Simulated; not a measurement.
Reactions of `CO[SiH](O)[GaH2]`.

Gas-phase electronic energies from the program, PBE0-D4/def2-TZVP geometries. CCSD(T)/CBS adds triple-zeta CCSD(T) − MP2 to the extrapolated MP2 energy (def2 sets, frozen cores). This one scheme is used for every species. def2 core potentials past Kr. For Ga, In outer-core shells are correlated without core-valence functions, which leaves a few kJ/mol of doubt a bond. Scalar relativity is left out up to krypton. Each species was taken in one conformer, which may not be the lowest. Close contacts that the SMILES don't draw, and that count in the energies: Ga···Cl 2.78 Å in `Cl[SiH2][CH2][GaH2]`.

Q: Order these by ΔE at CCSD(T)/CBS, lowest first. (Best estimate.)
A. `CO[SiH](O)[GaH2]` + NH₃ → `CO[SiH](N)O` + `[GaH3]`
B. `CO[SiH](O)[GaH2]` + `[SiH3]C1CO1` → `O[SiH]([SiH3])[GaH2]` + `COC1CO1`
C. `CO[SiH](O)[GaH2]` + `ClC[SiH2]Cl` → `CO[SiH](O)Cl` + `Cl[SiH2][CH2][GaH2]`
D. `CO[SiH](O)[GaH2]` + `C=[C](F)[InH2]` → `C=[C]([GaH2])[InH2]` + `CO[SiH](O)F`
E. `CO[SiH](O)[GaH2]` + `C#C[SiH2]N` → `CO[SiH](N)O` + `C#C[SiH2][GaH2]`

A: D (-58.4 kcal/mol), C (-50.0 kcal/mol), A (-15.7 kcal/mol), E (-8.4 kcal/mol), B (+31.7 kcal/mol).

Largest T1 diagnostic: 0.014, for `C=[C](F)[InH2]`.

Wall-clock times of runs on species here: PBE0-D4/def2-TZVP vibrational analysis (12 runs), 7.5 s to 6.4 min each. They ran on 2 to 4 threads of various AMD EPYC, Arm Neoverse and Intel Xeon processors (where recorded), plus one NVIDIA H100 GPU for one of the runs. Some shared hosts and GPUs; development build.
